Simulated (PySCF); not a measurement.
An unknown gives this computed stick spectrum. Method: TDDFT CAM-B3LYP/def2-SVPD, vertical, gas phase, core orbitals frozen in the response in PySCF 2.14.0, density-fitted response routines. Geometries: PBE0-D3(BJ)/def2-SVP, one conformer each. Relativistic effects are left out although some hold elements past zinc.

```csv
state,E (eV),f,"main configurations (H = HOMO, L = LUMO)"
S1,4.32,0.0003,H→L (97%)
S2,6.02,0.0003,"H-1→L+1 (71%), H-2→L+3 (11%)"
S3,6.24,0.048,"H→L+1 (62%), H-1→L+3 (17%), H-2→L+1 (13%)"
S4,6.38,0.0009,"H-2→L+3 (65%), H→L+3 (17%), H-1→L+1 (11%)"
S5,6.46,0.030,"H-2→L+1 (32%), H→L+1 (31%), H-1→L+3 (25%)"
S6,6.98,0.0001,"H→L+3 (78%), H-2→L+3 (17%)"
S7,7.01,0.040,"H→L+2 (81%), H→L+5 (10%)"
S8,7.51,0.040,H-1→L (93%)
S9,7.63,0.0003,H-2→L (95%)
S10,7.66,0.040,"H→L+4 (73%), H→L+5 (8%)"
```

Triplets computed (Tamm–Dancoff): 3.66, 4.98, 5.03, 5.44 eV.

Orbital energies (eV): HOMO-3 -10.65, HOMO-2 -9.88, HOMO-1 -9.65, HOMO -8.58, LUMO 0.42, LUMO+1 0.76, LUMO+2 1.16.

Task: Which candidate is it?
A. `CC(CN)C`
B. `C#[C][GeH2][N]=C`
C. `CCCCN`

Result: B. Its S1, at 4.32 eV, is the lowest among the candidates; the nearest of the others has S1 at 6.31 eV. S1 is HOMO→LUMO (97%). Löwdin shares by element: HOMO nitrogen 58%, carbon 17% or more, germanium 7%, hydrogen 6% or more; LUMO carbon 41% or more, nitrogen 34%, hydrogen 15% or more. At the same level the other candidates give, for their lowest levels:
- `CCCCN`: 6.34 eV (f 0.011); 7.44 eV (f 0.013); 7.55 eV (f 0.015); 8.16 eV (f 0.061); 8.50 eV (f 0.009); T1 6.03 eV; HOMO -8.33, LUMO 1.47 eV
- `CC(C)CN`: 6.31 eV (f 0.010); 7.37 eV (f 0.002); 7.57 eV (f 0.035); 8.05 eV (f 0.029); 8.70 eV (f 0.002); T1 6.00 eV; HOMO -8.32, LUMO 1.43 eV

The values belong to the conformer `[CH:1]#[C:2][GeH2:3][N:4]=[CH2:5]`: C2–Ge3–N4–C5 0°.

Run times: 3 timed runs behind this (TDDFT CAM-B3LYP/def2-SVPD; inputs of 10 to 16 atoms) took 50 s to 2 min of wall time each, on one thread of Arm Neoverse N1 (where recorded). Some hosts were shared with other jobs.
